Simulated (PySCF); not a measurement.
Species: C5H10N2Si.
Cartesian coordinates in Å at the GFN2-xTB level; atoms count from 1:
```
atom  x, y, z in Å
N1     3.5933   -0.6452   -0.6459
C2     2.6576   -0.2501   -0.1205
C3     1.4635    0.2470    0.5114
C4     0.8283    1.3859   -0.3192
C5    -0.4228    0.7330   -0.9122
N6    -0.8316   -0.1951    0.1111
Si7   -2.4154   -0.8166    0.3227
C8     0.3671   -0.8497    0.5643
H9     1.7243    0.5911    1.5158
H10    1.5042    1.7629   -1.0855
H11    0.5463    2.2089    0.3364
H12   -0.1648    0.2107   -1.8461
H13   -1.2176    1.4476   -1.1210
H14   -2.7916   -1.8970   -0.6037
H15   -2.4304   -1.3286    1.6926
H16   -3.2953    0.3322    0.1169
H17    0.2249   -1.2480    1.5692
H18    0.6511   -1.6826   -0.0978
```

The closed-shell ground state was solved at several levels (PySCF, density fitting, gas phase, non-relativistic).

| level | basis functions | HOMO (eV) | LUMO (eV) | gap (eV) | dipole (D) |
| --- | --- | --- | --- | --- | --- |
| PBE0/pcSseg-1 | 193 | -6.83 | 0.27 | 7.10 | 3.60 |
| B3LYP/def2-SVPD | 244 | -6.63 | -0.25 | 6.38 | 3.67 |

(1) What might PBE0/def2-SVPD (244 basis functions) give for the same quantities?

(2) Over all these levels, which gives the widest orbital gap and which the narrowest?

(3) How far do the dipole and the HOMO energy spread over the levels?

## Answers

(1) HOMO -6.84 eV, LUMO 0.00 eV, gap 6.84 eV, dipole 3.66 D.

(2) PBE0/pcSseg-1 (global hybrid, 25 % exact exchange) has the widest, 7.10 eV, and B3LYP/def2-SVPD (global hybrid, 20 % exact exchange) the narrowest, 6.38 eV. Functional and basis both differ between the two, so the spread mixes both effects.

(3) The dipole runs from 3.60 to 3.67 D (mean 3.64 D) and the HOMO from -6.84 to -6.63 eV.

One conformer stands for the species.

Wall-clock times with 18 atoms in the input: PBE0/pcSseg-1 NMR shielding, 36 s on one thread of Arm Neoverse V2; TDDFT B3LYP/def2-SVPD, 52 s on one thread (processor not recorded); TDDFT PBE0/def2-SVPD, 55 s on one thread of Arm Neoverse V2. The times give a sense of scale, and aren't a controlled comparison. Some hosts were shared, so the times are rough.
